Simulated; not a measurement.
Reaction (redistribution): `SB[SiH2][SbH2]` + `BCC[SiH3]` → `[SiH3]C[SiH2][SbH2]` + `BCBS`

Program: an electronic-structure code. Geometries: PBE0-D4/def2-TZVP. ΔE: electronic, gas phase. CCSD(T)/CBS is the MP2 limit (def2-TZVPP, def2-QZVPP) plus CCSD(T) − MP2 in def2-TZVPP, frozen cores. Functionals use def2-TZVPP. B3LYP here is the variant with VWN-RPA as its local correlation; programs differ in this. Elements past krypton have def2 core potentials. For Sb outer-core shells are correlated without core-valence functions, which leaves a few kJ/mol of doubt a bond. One conformer a species, not always the lowest.

```tsv
level	ΔE (kcal/mol)	difference from CCSD(T)/CBS
PBE-D4	-17.3	2.1
r2SCAN-D4	-19.0	0.4
PBE0-D4	-18.5	0.9
B3LYP-D4	-19.2	0.2
ωB97X-V	-19.7	-0.3
ωB97M-V	-20.9	-1.5
B2PLYP	-19.0	0.4
PBE	-16.6	2.8
r2SCAN	-18.8	0.6
PBE0	-18.0	1.4
B3LYP	-18.1	1.3
HF/def2-TZVPP	-20.3	-0.9
MP2/def2-TZVPP	-20.5	-1.1
SCS-MP2/def2-TZVPP	-19.9	-0.5
CCSD/def2-TZVPP	-19.5	-0.1
CCSD(T)/def2-TZVPP	-19.1	0.3
HF/def2-QZVPP	-20.5	-1.1
MP2/def2-QZVPP	-20.7	-1.3
SCS-MP2/def2-QZVPP	-20.2	-0.8
HF/CBS(def2)	-20.5	-1.1
MP2/CBS(def2)	-20.8	-1.4
CCSD/CBS(def2)	-19.7	-0.3
CCSD(T)/CBS	-19.4	0
```

Largest T1 diagnostic among the species: 0.015.

The D4 term adds −1.1 kcal/mol with B3LYP and −0.6 kcal/mol with PBE0; it sums over pairs of atoms, weighted by their polarisabilities, and B3LYP, whose exchange is more repulsive, gets the larger term. From PBE to PBE0 (25 % exact exchange), in def2-TZVPP and without D4, ΔE moves by −1.3 kcal/mol.

CCSD(T)/CBS has its own doubt, a few kJ/mol and more with outer-core shells, so smaller differences from it don't rank the levels.

Wall times of runs on species here (10 to 13 atoms): PBE-D4/def2-TZVPP single point (4 runs), 2.3 to 10 s each; B3LYP-D4/def2-TZVPP single point (4 runs), 4.2 to 13 s each; MP2/def2-QZVPP single point (4 runs), 20 to 55 s each; PBE0-D4/def2-TZVP vibrational analysis (3 runs), 2.9 to 5.5 min each. They ran on 2 to 4 threads of various Arm Neoverse and Intel Xeon processors. The hosts were shared, and the program was a development build.
